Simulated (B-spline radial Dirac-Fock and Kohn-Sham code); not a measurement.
## Ionisation of each subshell: Th⁴⁶⁺

System: thorium as Th⁴⁶⁺, [Kr] 4d8; nuclear rms radius 5.7848 fm (A = 232).

Level of theory: Dirac-Fock (average of configuration) total-energy differences with a finite nucleus, the Breit interaction including its frequency dependence, and self-energy and vacuum-polarisation corrections; an atomic code on a B-spline grid. Correlation and solid-state effects are left out. Energies are counted from the vacuum level. Subshells whose hole state is unreliable or did not converge are left out.

All terms are in eV, carry their sign (relaxation lowers the binding energy) and add up to the binding energy; ⟨r⟩ is the mean radius of the orbital in the initial state.

| subshell | −ε (Koopmans) | relaxation | Breit | QED | binding energy | ⟨r⟩ (bohr) |
| --- | --- | --- | --- | --- | --- | --- |
| K | 112586.4 | -71.56 | -446.04 | -236.86 | 111832.0 | 0.014 |
| L1 | 22792.6 | -31.18 | -55.86 | -38.63 | 22666.9 | 0.058 |
| L2 | 22012.9 | -36.67 | -91.46 | -2.62 | 21882.2 | 0.048 |
| L3 | 18575.9 | -31.21 | -50.36 | -4.91 | 18489.5 | 0.057 |
| M1 | 7361.9 | -9.28 | -11.79 | -9.26 | 7331.6 | 0.151 |
| M2 | 7013.4 | -10.40 | -19.24 | -0.91 | 6982.9 | 0.142 |
| M3 | 6202.1 | -8.58 | -10.21 | -1.35 | 6181.9 | 0.159 |
| N1 | 3240.9 | -1.60 | -3.60 | -2.87 | 3232.8 | 0.310 |
| N2 | 3080.8 | -1.74 | -5.75 | -0.27 | 3073.0 | 0.306 |
| N3 | 2828.1 | -1.41 | -2.97 | -0.42 | 2823.3 | 0.332 |
| N4,5 | 2550.9 | -1.53 | -1.88 | 0.11 | 2547.6 | 0.329 |

For the deepest level, K (1s), the Breit terms make up -0.399 % of the binding energy, QED -0.212 % and orbital relaxation -0.064 %.

Spin-orbit splittings: 2p 3392.7 eV, 3p 801.0 eV, 4p 249.8 eV.

Going to the tabulated ground configuration of the next ion removes an electron from N4,5 (4d), computed at 2547.6 eV. NIST lists 2524 ± 4 eV as the ionisation energy of this species (theoretical), -23.62 eV from the computed value. Where a p, d or f shell is open in either ion the computed value averages over both j values and all terms, while the table refers to the lowest levels; that difference holds spin-orbit splitting (largest in heavy or highly charged ions), term energies where several electrons share open shells, and correlation, and it can reach 10 % or more.
